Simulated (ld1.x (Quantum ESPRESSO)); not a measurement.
Results of a calculation; reference values are marked as such.
**Pseudopotentials across the periodic table**

Generated with ld1.x 7.5 (TM, RRKJ, ultrasoft, PAW), atompaw 4.2 or ONCVPSP 4.0.1. The cutoff is in Ry: for ld1.x and atompaw files where the sum of valence levels is converged to 10 mRy in a Bessel basis, for ONCV files where the hardest occupied wave has 1 mHa per electron of residual kinetic energy. The error is the largest all-electron minus pseudo excitation energy over each file’s own four to seven test configurations (ionisations up to +4, promotions, holes and added fractions of an electron), all of which were solved. The labels leave out finer settings (local radius, basis sizes, second energies), which also bear on the numbers. Spin-polarised tests are not counted. The rows are a selection from randomly drawn settings: files with unsolved tests, undetermined cutoffs or missed reference levels are left out.

A true bound ghost makes a file unfit for plane-wave use even where its test errors are small: the radial tests pick states by their node count and pass the ghost by.

```csv
element,potential,cutoff (Ry),largest error (meV),bound ghosts
O,"TM, PBE, non-relativistic, rc 0.95/1.45/1.10 (spd), local d, core correction yes, reference 2s1.5 2p4.5",70,+2364,none
Pd,"TM, PBE, scalar-relativistic, rc 2.55/2.55/2.00 (spd), local p, core correction yes, reference 4d9 5s0 5p0",50,-2287,none
Sm,"TM semilocal, Wu–Cohen, scalar-relativistic, rc 3.60/4.20/3.10/4.55 (spdf), local f, core correction yes, reference 5d1.5 6s1.5 6p0",12,-233,none
Rn,"TM, LDA (PZ), scalar-relativistic, rc 2.24/2.18 (sp), local smoothed, core correction yes, reference 6s2 6p4",30,-63,d
```

Question: Fill in the row for Sn: TM semilocal, PBEsol, scalar-relativistic, rc 2.15/2.55/1.45 (spd), local s, core correction yes, reference 4d10 5s2 5p2.

Answer: cutoff 90 Ry, largest error -219 meV, bound ghosts: none.

Question: Fill in the row for Br: TM, PBE, non-relativistic, rc 1.20/1.70 (sp), local smoothed, core correction yes, reference 4s2 4p5.

Answer: cutoff 55 Ry, largest error +123 meV, bound ghosts: none.

Cost: 6 timed runs behind this needed 0.69 to 1.9 s of wall time each (median 1.5 s), on one thread (processor not recorded).
